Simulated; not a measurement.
Starting geometry of a relaxation: C2H8Cl2Si2 (intended: SMILES C[Si@H](Cl)C[SiH2]Cl), torsions set: Cl3-Si2-C4-Si5 = 120 deg, Si2-C4-Si5-Cl6 = 120 deg, H7-C1-Si2-Cl3 = 0 deg.

```xyz
14

C     -2.1319    -0.4802    -0.4641
Si    -0.4335     0.1020    -0.9732
Cl    -0.0491    -0.5483    -2.9267
C      0.8331    -0.5996     0.2110
Si     1.7705     0.7758     1.0635
Cl     1.5080     0.6674     3.1387
H     -2.5917    -1.0508    -1.2969
H     -2.7659     0.3972    -0.2217
H     -2.0461    -1.1329     0.4288
H     -0.3968     1.5712    -0.9236
H      0.3076    -1.2016     0.9802
H      1.5418    -1.2506    -0.3409
H      3.2009     0.6825     0.7347
H      1.2531     2.0679     0.5900
```
Charge 0, spin multiplicity 1.

Task: Where does a relaxation with PBE0/def2-TZVP, restricted take it?

Result: After 34 energy evaluations the energy has fallen by 7.92 kcal/mol and the intended bonds are there. The end point (C1): very flat minimum (lowest mode 15 cm⁻¹). The set torsions now read 159, 60, -58°.

Final geometry:
```xyz
14

C     -2.0356    -0.4494    -0.1572
Si    -0.4732    -0.0745    -1.0860
Cl    -0.4385    -1.2340    -2.8023
C      1.0762    -0.4517    -0.1103
Si     1.6249     0.8134     1.1366
Cl     0.1647     1.1219     2.5638
H     -2.9072    -0.2450    -0.7822
H     -2.0980     0.1669     0.7430
H     -2.0670    -1.5000     0.1407
H     -0.4403     1.3373    -1.5449
H      0.9703    -1.4253     0.3796
H      1.9029    -0.5437    -0.8269
H      2.8382     0.3647     1.8608
H      1.8826     2.1196     0.4852
```

Bonds are judged by distance (1.2 times the sum of covalent radii, 1.32 for bridging hydrogen, 1.5 where pieces are held stiffly; atoms across a flat four-ring of two O, N, S or halogen bridges, and doubly bridged s-block atoms, are not joined).
